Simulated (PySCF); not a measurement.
C7H15, charge +1, singlet, geometry from GFN2-xTB (a state made from the parent by changing its charge). Base run: PySCF with DF-BLYP/6-31G.

Input for PySCF:
```python
from pyscf import gto, scf, dft

mol = gto.M(
    atom='''
C     3.277904   -0.658784   -0.147975
C     2.417740    0.446063    0.191996
C     1.256030    0.348610    1.008346
C     0.270624    0.089152   -0.209985
C    -1.160491    0.165201    0.332533
C    -2.145597   -0.154466   -0.795152
C    -3.571575   -0.092304   -0.258768
H     2.942749   -1.616496    0.243580
H     4.260830   -0.427247    0.288466
H     3.485902   -0.713984   -1.219843
H     2.641777    1.406227   -0.263368
H     1.219701   -0.505826    1.679462
H     0.953194    1.268175    1.502373
H     0.388692    0.839474   -0.992595
H     0.456643   -0.898661   -0.629017
H    -1.365154    1.163267    0.720078
H    -1.288288   -0.551536    1.144235
H    -2.027510    0.564413   -1.606884
H    -1.947585   -1.151305   -1.191238
H    -3.801766    0.899337    0.121351
H    -4.267031   -0.321962   -1.061972
H    -3.719960   -0.814711    0.539412
''',
    basis='6-31g',
    charge=1,
    spin=0,
    verbose=4,
)

mf = dft.RKS(mol)
mf.xc = 'blyp'
mf = mf.density_fit(auxbasis='def2-universal-jkfit')
mf.kernel()
```

Variants of this job, named by their change:

```csv
change,ΔE vs base (mEh),SCF cycles,outcome
base,0.000,12,converged
init_guess = vsap,0.000,15,converged
conv_tol = 1e-7,0.000,10,converged
init_guess = mod_huckel,0.000,16,converged
init_guess = atom,0.000,12,converged
DIIS = ADIIS,0.000,22,converged
solver = newton; init_guess = 1e,0.000,-,converged
diis = off; damp = 0.3 (with mf.diis_start_cycle = 200; with mf.max_cycle = 150),-,150,not converged
diis = off (with mf.max_cycle = 100),-,100,not converged
solver = newton,0.000,-,converged
init_guess = sap,0.000,16,converged
diis_space = 4,0.000,15,converged
level_shift = 0.1 (with mf.max_cycle = 100),0.000,11,converged
```
